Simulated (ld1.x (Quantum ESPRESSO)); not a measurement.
Building the RRKJ potential for Zr (LDA (PZ), scalar-relativistic).

ld1.x (Quantum ESPRESSO) 7.5 input, shortened:

```
&input
   title='Zr', zed=40., rel=1, dft='PZ', iswitch=3,
   config='[Kr] 4d2 5s1.75 5p0.25'
 /
 &inputp
   pseudotype=2, tm=.false., rho0=0.001, lloc=2,
   nlcc=.false.
 /
3
4S  1  0   2.00   0.00  1.80  1.80  0.0
4P  2  1   6.00   0.00  1.30  1.30  0.0
4D  3  2   2.00   0.00  2.75  2.75  0.0
 &test
   configts(1)='4s2 4p6 4d2 5s1.75 5p0.25'
 /
```

Occupied shells without a wave of their own: 5p, 5s. They enter only through the test configuration that unscreens the potential.

All-electron outer shells of the reference configuration (LDA (PZ), scalar-relativistic, ld1.x):

```
shell  level (eV)  outermost node (bohr)  outermost maximum (bohr)
   3p     -317.56                   0.18                      0.40
   3d     -175.27                      –                      0.35
   4s      -54.83                   0.55                      1.08
   4p      -32.82                   0.56                      1.17
   5s       -4.79                   1.47                      3.11
   4d       -4.01                   0.58                      1.61
   5p       -1.72                   1.70                      4.10
```

What the tests gave:

- Cutoffs needed: 80 Ry and 120 Ry (the cutoffs (Ry, on a coarse ladder) from which the occupation-weighted sum of valence levels, in a spherical-Bessel basis at the reference potential, stays within 10 and 1 mRy of its value at 400 Ry)
- Ghost test: no extra level below or beside the all-electron valence levels (s, p, d, f tested) (spherical-Bessel basis up to 400 Ry, 20 bohr box)
- Largest excitation error: +153 meV (all-electron minus pseudo) for 4s2 4p6 4d0 5s0 5p0, out of 7 test configurations

Generation and tests took about 2.7 s on one core of a shared server CPU.
